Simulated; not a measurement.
All-electron atom: Sr4+ in [Ar] 3d10 4s2 4p3.75 4f0.25 (fractional occupations, a model configuration). Calculated with a radial shooting solver on a logarithmic mesh with Libxc functionals: Dirac Kohn-Sham, RPBE, spin-unpolarised, spherical densities, finite nucleus; open shells fill j = l - 1/2 first; Fermi nuclear charge, rms radius 4.224 fm.

Radial electron density D(r) = 4 pi r^2 rho(r):

r (bohr)  D(r) (e/bohr)
0.00414           7.092
0.004781          8.907
0.005521          11.10
0.006326          13.57
0.007306          16.61
0.008437          20.10
0.009744          24.02
0.01125           28.26
0.013             32.69
0.01501           37.07
0.0172            40.90
0.01986           44.31
0.02293           46.70
0.02649           47.79
0.03059           47.46
0.03533           45.87
0.0408            43.49
0.04674           41.25
0.05398           39.82
0.06234           40.25
0.072             42.95
0.08315           47.55
0.09603           52.75
0.1109            56.62
0.1271            57.35
0.1467            54.17
0.1695            47.64
0.1957            40.16
0.226             34.74
0.261             33.43
0.3015            35.97
0.3454            39.57
0.3989            41.36
0.4606            38.84
0.532             32.13
0.6144            23.46
0.7096            15.61
0.8195            10.33
0.9388            7.826
1.084             6.774
1.252             6.079
1.446             4.987
1.67              3.503
1.929             2.055
2.228             1.013
2.552            0.4625
2.947            0.2007
3.404            0.1029
3.931           0.06253
4.54            0.03754
5.243           0.01909
6.055          0.007517
6.937          0.002359
8.012         0.0004934

D(r) has 3 maxima, at r = 0.0276, 0.122, 0.396 bohr, and minima at 0.0566, 0.253 bohr, inside which lie 2.08, 11.04 electrons.

The calculation behind this took 0.1 s on one thread (processor not recorded).
